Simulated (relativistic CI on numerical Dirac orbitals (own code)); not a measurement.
**Line list: Electric-dipole lines, Cf⁵⁸⁺**

Computed by Dirac-Coulomb-Breit CI, separate exchange-only KLI orbitals for each configuration, model QED (radiative potential, 1s self-energy scaled to tabulated hydrogen-like ionisation energies), unscaled Slater integrals (own radial code, finite nucleus).

Configurations in the expansion (outside the closed core [Ar] 3d10): 4s²4p⁶4d⁴, 4s²4p⁶4d³4f, 4s²4p⁵4d⁵, 4s²4p⁵4d⁴4f, 4s4p⁶4d⁵, 4s4p⁶4d⁴4f, 4s²4p⁶4d²4f5s, 4s²4p⁶4d³5s, 4s²4p⁶4d³5p, 4s²4p⁶4d³5d, 4s²4p⁵4d⁴5s, 4p⁶4d⁵4f, 4s²4p⁶4d³5f, 4s4p⁶4d³4f5s, 4s²4p⁶4d²5s5p, 4s²4p⁶4d³6s, 4s²4p⁶4d³6p, 4s²4p⁶4d³6f, 4s²4p⁶4d³7p, 4p⁶4d⁶, 4p⁵4d⁷, 4p⁵4d⁶4f, 4s²4p⁶4d²5s², 4s²4p⁶4d4f5s², 4s²4p⁵4d²4f5s², 4s4p⁶4d²4f5s². Double excitations out of closed p, d and f shells are left out; levels of such configurations are missing from the list, as are those of other unlisted configurations, and high levels can miss mixing partners. These lack a partner that the ground configuration has and come out too high: 4s²4p⁵4d⁴5s.

| λ vac (Å) | Lower | Upper | A (s⁻¹) | gf | Branching (%) |
| --- | --- | --- | --- | --- | --- |
| 28.723 | 4s²4p⁶4d⁴ ³F4 [3] | 4s²4p⁵4d⁵ ³H°4 [165] | 2.42e+12 | 2.70e+00 | 43.6 |
| 28.804 | 4s²4p⁶4d⁴ ⁵D2 [4] | 4s²4p⁶4d³4f ³F°3 [168] | 2.22e+12 | 1.94e+00 | 34.3 |
| 28.805 | 4s²4p⁶4d⁴ ⁵D1 [2] | 4s²4p⁶4d³4f ³D°2 [141] | 2.99e+12 | 1.86e+00 | 49.0 |
| 28.872 | 4s²4p⁶4d⁴ ³P0 [1] | 4s²4p⁶4d³4f ³D°1 [62] | 6.07e+12 | 2.28e+00 | 99.7 |
| 28.912 | 4s²4p⁶4d⁴ ³F3 [5] | 4s²4p⁶4d³4f ³F°3 [168] | 3.91e+12 | 3.43e+00 | 60.3 |
| 28.946 | 4s²4p⁶4d⁴ ⁵D1 [2] | 4s²4p⁶4d³4f ⁵P°1 [136] | 5.42e+12 | 2.04e+00 | 94.5 |
| 28.985 | 4s²4p⁶4d⁴ ⁵D2 [6] | 4s²4p⁶4d³4f ⁵P°1 [272] | 6.05e+12 | 2.29e+00 | 84.5 |
| 29.000 | 4s²4p⁶4d⁴ ³F3 [5] | 4s²4p⁵4d⁵ ³H°4 [165] | 2.96e+12 | 3.36e+00 | 53.3 |
| 29.040 | 4s²4p⁶4d⁴ ⁵D3 [9] | 4s²4p⁶4d³4f ⁵F°3 [280] | 3.42e+12 | 3.03e+00 | 53.6 |
| 29.054 | 4s²4p⁶4d⁴ ³H4 [8] | 4s²4p⁶4d³4f ³H°4 [275] | 3.86e+12 | 4.40e+00 | 62.4 |
| 29.157 | 4s²4p⁶4d⁴ ³F4 [3] | 4s²4p⁵4d⁵ ⁵F°5 [147] | 3.63e+12 | 5.08e+00 | 97.7 |
| 29.254 | 4s²4p⁶4d⁴ ³H5 [10] | 4s²4p⁶4d³4f ³H°6 [276] | 3.33e+12 | 5.56e+00 | 58.3 |
| 29.285 | 4s²4p⁶4d⁴ ³F4 [3] | 4s²4p⁵4d⁵ ³G°5 [144] | 1.26e+12 | 1.79e+00 | 92.8 |
| 29.303 | 4s²4p⁶4d⁴ ³F4 [3] | 4s²4p⁶4d³4f ³F°4 [143] | 2.34e+12 | 2.71e+00 | 55.5 |
| 29.392 | 4s²4p⁶4d⁴ ¹I6 [11] | 4s²4p⁶4d³4f ³H°6 [276] | 2.33e+12 | 3.93e+00 | 40.8 |
| 29.409 | 4s²4p⁶4d⁴ ³G4 [14] | 4s²4p⁶4d³4f ³H°5 [285] | 3.70e+12 | 5.28e+00 | 60.4 |
| 29.512 | 4s²4p⁶4d⁴ ¹I6 [11] | 4s²4p⁶4d³4f ³I°7 [271] | 5.02e+12 | 9.83e+00 | 99.5 |
| 29.599 | 4s²4p⁶4d⁴ ⁵D2 [4] | 4s²4p⁶4d³4f ¹F°3 [137] | 2.45e+12 | 2.25e+00 | 55.4 |
| 30.032 | 4s²4p⁶4d⁴ ³F4 [17] | 4s²4p⁶4d³4f ³G°5 [293] | 2.87e+12 | 4.27e+00 | 63.0 |
| 30.383 | 4s²4p⁶4d⁴ ³H6 [24] | 4s²4p⁶4d³4f ³I°7 [352] | 3.50e+12 | 7.27e+00 | 100.0 |

Terms are leading LS components. Brackets give the number of a level in order of energy, since labels repeat. The list gives strong lines, with weight on those to low levels, without lines whose two gauges differ by over a factor of 2.5, among the lowest 400 of 8893 levels, so that lines to higher ones, which can be the strongest, are missing. Levels whose partners in the same complex of configurations lie outside the list can be far off, and so can their lines. Rates are taken at the computed energies, electric ones in the length gauge.

At this charge energies of transitions that change n are usually good to better than 1 %, and those within a shell (Δn = 0) to a few per cent.

LS names give the leading component of a level, which can be under half, so a name can repeat, a term be missing and a line seem to break the LS rules.

The run behind this took 19 s on one thread of Intel Xeon Platinum 8375C (Ice Lake). The host was shared with other jobs.
